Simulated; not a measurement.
Values are calculated unless marked as measured or tabulated.
Cf, 98 electrons, occupied as [Rn] 5f10 7s2 (the NIST ground configuration).

Code: a radial shooting solver on a logarithmic mesh with Libxc functionals. Model: Dirac Kohn-Sham, PBE, spin-unpolarised, spherical densities, finite nucleus; open shells fill j = l - 1/2 first; Fermi nuclear charge, rms radius 5.84 fm (estimated from 0.836 A^(1/3) + 0.57 fm).

Energy parts (Ry):
| part | energy |
|---|---|
| total | -66151.3035 |
| kinetic | 83963.5250 |
| electron-nucleus | -173498.4977 |
| Hartree | 24462.2606 |
| exchange-correlation | -1078.5914 |

Orbitals (lengths in bohr, moments of r in powers of bohr; <r^-3> diverges for s and p1/2; r(max) is where P^2 peaks):
1s1/2: occ. 2; eigenvalue (Ry) -9930.130; r(max) 0.007213; <r^2> 0.0002182
2s1/2: occ. 2; eigenvalue (Ry) -1900.523; r(max) 0.04398; <r^2> 0.003177
2p1/2: occ. 2; eigenvalue (Ry) -1839.286; r(max) 0.03075; <r^2> 0.002152
2p3/2: occ. 4; eigenvalue (Ry) -1452.256; <r^-3> 44570; r(max) 0.04050; <r^2> 0.003309
3s1/2: occ. 2; eigenvalue (Ry) -489.2126; r(max) 0.1246; <r^2> 0.02061
3p1/2: occ. 2; eigenvalue (Ry) -460.6503; r(max) 0.1148; <r^2> 0.01836
3p3/2: occ. 4; eigenvalue (Ry) -370.0050; <r^-3> 11370; r(max) 0.1340; <r^2> 0.02440
3d3/2: occ. 4; eigenvalue (Ry) -324.7888; <r^-3> 2037; r(max) 0.1025; <r^2> 0.01816
3d5/2: occ. 6; eigenvalue (Ry) -307.1033; <r^-3> 1506; r(max) 0.1075; <r^2> 0.01974
4s1/2: occ. 2; eigenvalue (Ry) -129.0277; r(max) 0.2764; <r^2> 0.09429
4p1/2: occ. 2; eigenvalue (Ry) -115.7793; r(max) 0.2716; <r^2> 0.09317
4p3/2: occ. 4; eigenvalue (Ry) -91.40262; <r^-3> 3108; r(max) 0.3081; <r^2> 0.1192
4d3/2: occ. 4; eigenvalue (Ry) -70.37891; <r^-3> 529.7; r(max) 0.2949; <r^2> 0.1167
4d5/2: occ. 6; eigenvalue (Ry) -66.00315; <r^-3> 380.3; r(max) 0.3050; <r^2> 0.1247
4f5/2: occ. 6; eigenvalue (Ry) -38.30679; <r^-3> 97.59; r(max) 0.2557; <r^2> 0.1142
4f7/2: occ. 8; eigenvalue (Ry) -37.10766; <r^-3> 90.52; r(max) 0.2600; <r^2> 0.1179
5s1/2: occ. 2; eigenvalue (Ry) -29.31515; r(max) 0.5649; <r^2> 0.3897
5p1/2: occ. 2; eigenvalue (Ry) -23.90668; r(max) 0.5772; <r^2> 0.4168
5p3/2: occ. 4; eigenvalue (Ry) -17.71798; <r^-3> 784.3; r(max) 0.6505; <r^2> 0.5341
5d3/2: occ. 4; eigenvalue (Ry) -9.77915; <r^-3> 113.7; r(max) 0.6916; <r^2> 0.6533
5d5/2: occ. 6; eigenvalue (Ry) -8.85968; <r^-3> 80.08; r(max) 0.7148; <r^2> 0.7024
5f5/2: occ. 6; eigenvalue (Ry) -0.34434; <r^-3> 10.19; r(max) 0.8642; <r^2> 1.774
5f7/2: occ. 4; eigenvalue (Ry) -0.22650; <r^-3> 9.033; r(max) 0.8827; <r^2> 1.985
6s1/2: occ. 2; eigenvalue (Ry) -4.08904; r(max) 1.191; <r^2> 1.913
6p1/2: occ. 2; eigenvalue (Ry) -2.50137; r(max) 1.293; <r^2> 2.412
6p3/2: occ. 4; eigenvalue (Ry) -1.55696; <r^-3> 109.9; r(max) 1.509; <r^2> 3.452
7s1/2: occ. 2; eigenvalue (Ry) -0.29209; r(max) 3.299; <r^2> 17.77

The highest occupied level is 5f7/2 at -3.082 eV. For comparison, the ionisation energy in NIST's Atomic Spectra Database is 6.282 eV (measured). In exact Kohn-Sham theory the highest level is minus the ionisation energy, but local and semilocal functionals leave it too shallow, through self-interaction and a potential that decays too fast; potentials with the right tail come closer. The electron density at the nucleus is 1.028e+07 e/bohr^3. Summed over all electrons, <r^2> = 91.24 bohr^2, which gives a Langevin (diamagnetic) susceptibility term of -72.3 x 10^-6 cm^3/mol.

Beside tabulated values, note that spin-unpolarised runs miss the spin-polarisation part of the exchange energy of open shells.

Time and hardware: the run behind this needed 0.27 s of wall time on one thread (processor not recorded).
